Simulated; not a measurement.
Relaxation path of [H8NSi3]+ (intended: bonds 8 H–Si, 3 N–Si) (torsions set: Si3-N2-Si4-H10 = -60 deg, Si4-N2-Si3-H7 = 90 deg). Calculation: PBE0/def2-TZVP, restricted as run.

```xyz
12

Si    -1.6164     0.9448    -0.0759
N     -0.1843     0.0937    -0.0094
Si    -0.1115    -1.7324    -0.1027
Si     1.4344     0.9318     0.1626
H     -2.1370     1.4157    -1.3475
H     -2.3717     1.2530     1.1300
H     -0.2070    -2.1645     1.2816
H      1.2005    -1.9689    -0.7025
H     -1.2319    -2.1084    -0.9510
H      1.9898     0.4094     1.4034
H      1.0457     2.3367     0.2478
H      2.1894     0.5890    -1.0363
```
Charge +1, spin multiplicity 1.

Energy above the end point at the optimiser's evaluations (trial steps that it rejected included):

```json
[
 {"evaluation": "1", "kcal/mol": "18.00"},
 {"evaluation": "2", "kcal/mol": "15.72"},
 {"evaluation": "3", "kcal/mol": "15.21"},
 {"evaluation": "5", "kcal/mol": "14.43"},
 {"evaluation": "6", "kcal/mol": "12.49"},
 {"evaluation": "7", "kcal/mol": "8.53"},
 {"evaluation": "8", "kcal/mol": "3.18"},
 {"evaluation": "9", "kcal/mol": "2.37"},
 {"evaluation": "10", "kcal/mol": "0.39"},
 {"evaluation": "12", "kcal/mol": "0.00"},
 {"evaluation": "13", "kcal/mol": "0.00"},
 {"evaluation": "14", "kcal/mol": "0.00"}
]
```

Distances along the way (Å):

```json
[
 {"evaluation": "1", "Si1–Si4": "3.06", "Si1–H11": "3.02"},
 {"evaluation": "3", "Si1–Si4": "2.97", "Si1–H11": "2.98"},
 {"evaluation": "6", "Si1–Si4": "2.75", "Si1–H11": "2.51"},
 {"evaluation": "8", "Si1–Si4": "2.49", "Si1–H11": "1.88"},
 {"evaluation": "11", "Si1–Si4": "2.44", "Si1–H11": "1.68"},
 {"evaluation": "14", "Si1–Si4": "2.44", "Si1–H11": "1.68"}
]
```

Outcome: it rearranges (formed Si1–Si4, Si1–H11); not proven a minimum (small imaginary modes left: 21i cm⁻¹) (C1). The intended structure (bonds 8 H–Si, 3 N–Si) lies 0.21 kcal/mol higher at this level.
